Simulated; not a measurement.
The numbers below are computed, except where a source is named.
Species: Al4+. Configuration: [He] 2s2 2p5. Code: a radial shooting solver on a logarithmic mesh with Libxc functionals. Model: Dirac Kohn-Sham, PBE, spin-unpolarised, spherical densities, point nucleus; open shells are shared between the two j in proportion to 2j + 1.

Normalised radial functions P(r) = r R(r) (large component), r in bohr:

r	1s1/2	2s1/2	2p3/2
0.007019	0.5881	0.1584	0.0034
0.009437	0.7652	0.2059	0.0061
0.01279	0.9914	0.2664	0.0110
0.0172	1.2571	0.3369	0.0193
0.0233	1.5719	0.4191	0.0341
0.03133	1.9025	0.5024	0.0585
0.04246	2.2307	0.5779	0.1001
0.05709	2.4827	0.6193	0.1652
0.07737	2.5942	0.5949	0.2680
0.104	2.4858	0.4666	0.4132
0.141	2.1161	0.1937	0.6126
0.1895	1.5549	-0.2103	0.8437
0.2569	0.9219	-0.7042	1.0804
0.3454	0.4252	-1.1294	1.2444
0.4681	0.1336	-1.3374	1.2639
0.6293	0.0271	-1.2229	1.0974
0.8529	0.0028	-0.8496	0.7768
1.147	0.0001	-0.4370	0.4330
1.554	0.0000	-0.1481	0.1702
2.089	0.0000	-0.0308	0.0439

1s1/2: eigenvalue -1590.6 eV, 0 radial nodes, <r> = 0.120 bohr, 90 % of the charge inside 0.215 bohr. 2s1/2: eigenvalue -176.31 eV, 1 radial node at r = 0.164 bohr, <r> = 0.604 bohr, 90 % of the charge inside 0.947 bohr. 2p3/2: eigenvalue -138.50 eV, 0 radial nodes, <r> = 0.567 bohr, 90 % of the charge inside 0.946 bohr.

Timing: the calculation behind this took 0.04 s on one thread (processor not recorded).
